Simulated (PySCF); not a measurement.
The PySCF input:
```python
from pyscf import gto, scf, dft
import numpy

mol = gto.M(
    atom='''
C    -1.986062    0.387775   -0.023194
C    -0.634091    0.437692    0.549851
C     0.482605   -0.158377   -0.108251
C     1.813710   -0.026073    0.603584
O     0.379543   -0.744348   -1.185477
H    -1.965938   -0.149025   -0.968987
H    -2.376176    1.396902   -0.180061
H    -2.678988   -0.103456    0.665049
H    -0.483966    0.939252    1.494083
H     1.757442   -0.488773    1.586874
H     2.591333   -0.511304    0.020763
H     2.062978    1.025085    0.734160
''',
    basis='aug-cc-pvdz',
    charge=0,
    spin=1,
    verbose=4,
)
print('smallest overlap eigenvalue', numpy.linalg.eigvalsh(mol.intor('int1e_ovlp'))[0])

mf = dft.UKS(mol)
mf.xc = 'tpss'
mf = mf.density_fit(auxbasis='def2-universal-jkfit')
mf.kernel()
```

### Question
What does this run give for the dipole moment, nuclear repulsion energy, total energy, HOMO energy, <S^2>?

### Answer

The dipole moment comes out as 3.08 D and the nuclear repulsion energy comes out as 167.8946 Eh. The total energy is -231.8851 Eh. The HOMO energy is -5.61 eV and the <S^2> is 0.758.

These values belong to the state on which the SCF converged, which isn't shown to be the lowest.

### Question
Roughly what does it cost on one core?

### Answer
very roughly 100 core-seconds.
